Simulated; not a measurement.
Reactions of C$_{2}$H$_{6}$BFSi, SMILES `BC=C(F)[SiH3]`.

Computed with an electronic-structure code on PBE0-D4/def2-TZVP structures; ΔE is electronic, products minus reactants. CCSD(T)/CBS adds triple-zeta CCSD(T) − MP2 to the extrapolated MP2 energy (def2 sets, frozen cores). This one scheme is used for every species. Double bonds are as drawn, so ΔE can hold a change between cis and trans. DFT in def2-TZVPP. B3LYP here is the variant with VWN-RPA as its local correlation; programs differ in this. Each species was taken in one conformer, which may not be the lowest.

```
                                                             reaction  B3LYP-D4 (kcal/mol)  ωB97M-V (kcal/mol)  MP2/CBS(def2) (kcal/mol)
`B/C=C(\F)[SiH3]` + `C[SiH](C)CO` → `B[SiH](C)CO` + `C/C=C(\F)[SiH3]`                 20.3                21.0                      21.6
`B/C=C(\F)[SiH3]` + `O[Si](O)(O)O` → `BO[Si](O)(O)O` + `C=C(F)[SiH3]`                -24.7               -24.5                     -23.8
              `B/C=C(\F)[SiH3]` + `BNCC` → `BN(B)CC` + `C=C(F)[SiH3]`                -16.2               -17.1                     -18.0
                             `B/C=C(\F)[SiH3]` → `B[C@@H]1C[Si@@H]1F`                -41.1               -46.2                     -51.7
                              `B/C=C(\F)[SiH3]` → `B[Si@@H]1C[C@H]1F`                 22.1                20.6                      20.2
                                  `B/C=C(\F)[SiH3]` → `C=C(F)B[SiH3]`                  2.3                 2.9                       4.0
                              `B/C=C(\F)[SiH3]` → `C[C@H]1B[Si@@H]1F`                -24.6               -26.3                     -31.4
                        `B/C=C(\F)[SiH3]` + H₂ → `B/C=C/[SiH3]` + H–F                -18.5               -19.1                     -23.9
    `B/C=C(\F)[SiH3]` + `CN[SiH2]F` → `BN(C)[SiH2]F` + `C=C(F)[SiH3]`                -25.4               -26.0                     -26.3
  `B/C=C(\F)[SiH3]` + `C[SiH](N)Cl` → `BN[SiH](C)Cl` + `C=C(F)[SiH3]`                -25.4               -25.7                     -25.5
```

(1) Give the CCSD(T)/CBS values in the same order. (An estimate is asked.)

Largest T1 diagnostic: 0.017, for `B[Si@@H]1C[C@H]1F`.

Answers

(1) The program gave: 19.7, -24.4, -17.7, -46.6, 20.5, 2.1, -28.0, -22.9, -26.5, -25.8 kcal/mol.

Wall-clock times of runs on species here (2 to 15 atoms): PBE0-D4/def2-TZVPP single point (20 runs), 0.05 to 5 s each on 2 to 4 threads; B97M-V/def2-TZVPP single point (13 runs), 0.15 to 13 s each on 2 to 4 threads; PBE0-D4/def2-TZVP relaxation (20 runs), 0.15 to 77 s each on 2 to 4 threads, plus one NVIDIA H100 GPU for one of the runs; PBE0-D4/def2-TZVP vibrational analysis (13 runs), 0.15 s to 4.1 min each on 2 to 4 threads, plus one NVIDIA H100 GPU for one of the runs. They ran on various AMD EPYC, Arm Neoverse and Intel Xeon processors (where recorded). Some hosts and some GPUs were shared, so the times are rough. The program was a development build.
